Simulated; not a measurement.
Results of a calculation; reference values are marked as such.
Ionisation ladder of palladium, from Pd III to Pd XII. Each ion is in the ground configuration listed by NIST, and IE = E(next ion) - E(this ion). Code: a radial shooting solver on a logarithmic mesh with Libxc functionals. Model: scalar-relativistic Kohn-Sham, SCAN, spin-polarised, spherical densities, finite nucleus; open shells are filled with parallel spins first (spin-orbit coupling, left out, can overturn this in heavy ions); meta-GGA in the generalised Kohn-Sham scheme; Fermi nuclear charge, rms radius 4.5318 fm.

species      configuration  E (hartree)  IE, Delta-SCF (eV)  IE, NIST (eV)       kind  error (eV)
Pd III            [Kr] 4d8  -5045.78767              33.066         32.930  semi-emp.      +0.136
Pd IV             [Kr] 4d7  -5044.57253              47.190             46     theory      +1.190
Pd V              [Kr] 4d6  -5042.83832              62.170             61     theory      +1.170
Pd VI             [Kr] 4d5  -5040.55363              85.205             84     theory      +1.105
Pd VII            [Kr] 4d4  -5037.42240              103.03            101     theory        +2.0
Pd VIII           [Kr] 4d3  -5033.63620              121.58            120     theory        +1.6
Pd IX             [Kr] 4d2  -5029.16820              140.79            141     theory        -0.2
Pd X              [Kr] 4d1  -5023.99417              160.48            160     theory        +0.6
Pd XI                 [Kr]  -5018.09649              241.06          238.6  semi-emp.        +2.5
Pd XII   [Ar] 3d10 4s2 4p5  -5009.23782              263.49            260     theory        +3.5

Reference values: NIST Atomic Spectra Database (exp. = measured, semi-emp. = semi-empirical, theory = theoretical value adopted there). Errors are taken from the NIST values before rounding. The ionisation energy per charge of the ion left behind rises most, in proportion, at Pd XI ([Kr]), from 16.048 to 21.914 eV. Open shells are spherical and high-spin; term and fine-structure splittings are not resolved.

Time and hardware: 11 timed runs behind this took 0.17 to 2.8 s of wall time each (median 0.18 s), on one thread (processor not recorded).
